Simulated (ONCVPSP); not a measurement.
# Plane-wave convergence, ONCV potential for Th

- Element: Th
- Generator: ONCVPSP 4.0.1
- Type: optimised norm-conserving Vanderbilt (ONCV)
- Functional: PW91
- Relativity: fully relativistic
- Frozen core: [Xe] 4f14 5d10
- Valence charge: 12
- Reference configuration: 6s2 6p6 6d3 7s1
- Partial waves: 6s+7s: rc 2.90 bohr, ncon 3, nbas 6, qcut 3.9 1/bohr, 2 projectors; 6p: rc 2.45 bohr, ncon 4, nbas 8, qcut 5.9 1/bohr, 2 projectors, debl 0.6 Ha; 6d: rc 4.00 bohr, ncon 4, nbas 9, qcut 3.1 1/bohr, 2 projectors, debl 2.8 Ha; f scattering state at 0.39 Ha: rc 3.05 bohr, ncon 4, nbas 8, qcut 3.7 1/bohr, 2 projectors, debl 1.9 Ha
- Local potential: polynomial inside 2.15 bohr (lpopt 5, dvloc0 0 Ha)
- Core correction: Teter function, fcfact 5.25, rcfact 1.3

Open shells are filled in proportion to 2j + 1.

In the p channel the program set the typed energies aside and used -0.752, 0.250 Ha (j = l + 1/2; the other j can differ). In the f channel the program set the typed energies aside and used -0.091, 1.809 Ha (j = l + 1/2; the other j can differ).

Q: For each optimised wave give the share of its norm inside rc, the residual kinetic energy above qcut (Ha) and the cutoffs (Ha) for errors of 10, 1, 0.1 and 0.01 mHa per electron.

A:

| wave | norm inside rc | residual KE | 10 mHa | 1 mHa | 0.1 mHa | 0.01 mHa |
| --- | --- | --- | --- | --- | --- | --- |
| 6s | 0.989 | 2.9e-06 | 2.1 | 2.9 | 5.3 | 7.0 |
| 7s | 0.168 | 1.4e-05 | 1.9 | 4.1 | 6.4 | 8.2 |
| 6p j=3/2 | 0.798 | 2.3e-07 | 7.9 | 10.9 | 13.2 | 15.2 |
| p projector 2 j=3/2 | 0.132 | 4.6e-07 | 7.2 | 10.8 | 13.3 | 15.4 |
| 6p j=1/2 | 0.894 | 2.9e-07 | 6.0 | 10.7 | 13.1 | 15.2 |
| p projector 2 j=1/2 | 0.127 | 1.0e-06 | 4.2 | 10.7 | 13.5 | 15.8 |
| 6d j=5/2 | 0.734 | 1.8e-05 | 2.6 | 3.5 | 4.3 | 6.1 |
| d projector 2 j=5/2 | 0.226 | 5.3e-03 | 4.8 | 5.9 | 21.4 | 25.8 |
| 6d j=3/2 | 0.781 | 2.9e-05 | 2.8 | 3.6 | 4.4 | 8.5 |
| d projector 2 j=3/2 | 0.233 | 8.3e-03 | 5.0 | 7.1 | 22.6 | 27.3 |
| f projector 1 j=7/2 | 0.931 | 4.1e-02 | 16.1 | 28.4 | 36.6 | 55.8 |
| f projector 2 j=7/2 | 0.222 | 3.3e-01 | 31.8 | 37.5 | 46.8 | 67.8 |
| f projector 1 j=5/2 | 0.942 | 4.4e-02 | 16.6 | 28.5 | 36.9 | 56.2 |
| f projector 2 j=5/2 | 0.222 | 3.4e-01 | 32.1 | 37.6 | 47.0 | 68.2 |

The occupied waves need 11 Ha and 13 Ha for 1 and 0.1 mHa. The cutoffs count occupied waves only; projector 2 of the f channel, the hardest unoccupied one, needs 38 Ha at the loose tolerance. Note: ghosts flagged at negative energy: d3/2 at -165.5 eV; GHOST(+) flagged for s at 46.9 eV, d5/2 at 205.2 eV. A true bound ghost makes a file unfit for plane-wave use.

The ONCVPSP run behind this took 7.5 s of wall time on one thread (processor not recorded).
